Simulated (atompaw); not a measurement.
What one change does to a pseudopotential (Cm (Z = 96), PAW (atompaw))

```json
{
  "Element": "Cm",
  "Generator": "atompaw 4.2.0.5",
  "Type": "PAW",
  "Functional": "PBE",
  "Relativity": "scalar-relativistic",
  "Frozen core": "[Xe] 4f14 5d10",
  "Valence charge": "18",
  "Reference configuration": "5f7 6s2 6p6 6d1 7s1.5 7p0 (charge +0.5)",
  "Partial waves": "6s (bound); 7s (bound); 6p (bound); 7p (bound, empty); 6d (bound); 6d channel at 4 Ry; 5f (bound); 5f channel at -0.1 Ry",
  "Local potential": "troulliermartins scheme with l = 4 at 0 Ry, radius 2.20 bohr",
  "Core correction": "smooth core density matched at 2.80 bohr",
  "Augmentation charge": "gaussian compensation charge, radius 2.35 bohr; PAW radius 3.00 bohr; waves and projectors: bloechl"
}
```

All-electron outer shells of the reference configuration (PBE, scalar-relativistic, ld1.x):

| shell | level (eV) | outermost node (bohr) | outermost maximum (bohr) |
| --- | --- | --- | --- |
| 5p | -250.55 | 0.38 | 0.65 |
| 5d | -124.10 | 0.40 | 0.73 |
| 6s | -59.12 | 0.72 | 1.23 |
| 6p | -29.02 | 0.82 | 1.49 |
| 5f | -9.86 | 0.40 | 0.91 |
| 7s | -7.12 | 1.60 | 3.19 |
| 6d | -4.79 | 0.98 | 2.22 |
| 7p | -3.19 | 2.05 | 4.47 |

Change: all radii scaled by about 1.05 (s 1.88, p 3.14, d 3.14, f 1.00 bohr); local potential troulliermartins scheme with l = 4 at 0 Ry, radius 2.30 bohr; augmentation gaussian compensation charge, radius 2.46 bohr; PAW radius 3.14 bohr; waves and projectors: bloechl; core correction smooth core density matched at 2.92 bohr.

Cutoffs: the cutoffs (Ry, on a coarse ladder) from which the occupation-weighted sum of valence levels, in a spherical-Bessel basis at the reference potential, stays within 10 and 1 mRy of its value at 400 Ry; they do not see the model core or the augmentation charge, which bear on the density cutoff.

Problem. What does the change do?

Solution. The potential gets softer (50 Ry and 70 Ry → 45 Ry and 60 Ry); neither file shows a bound ghost. A larger radius leaves more room for a smooth pseudo-wave, so fewer plane waves are needed.

```csv
quantity,base,changed
"cutoff, loose",50 Ry,45 Ry
"cutoff, tight",70 Ry,60 Ry
loose cutoff by channel (10 mRy a level),"s 40 Ry, p 30 Ry, d 30 Ry, f 40 Ry","s 35 Ry, p 25 Ry, d 25 Ry, f 35 Ry"
bound ghosts,none,none
lowest overlap eigenvalue by channel,"s 0.12, p 0.27, d 0.47, f 1.00","s 0.14, p 0.30, d 0.50, f 1.00"
```

 The cutoffs see the waves, projectors and local potential, not the compensation charge or the core.

Of two timed runs behind this, the shorter needed 11 s of wall time and the longer 14 s, on one thread (processor not recorded).
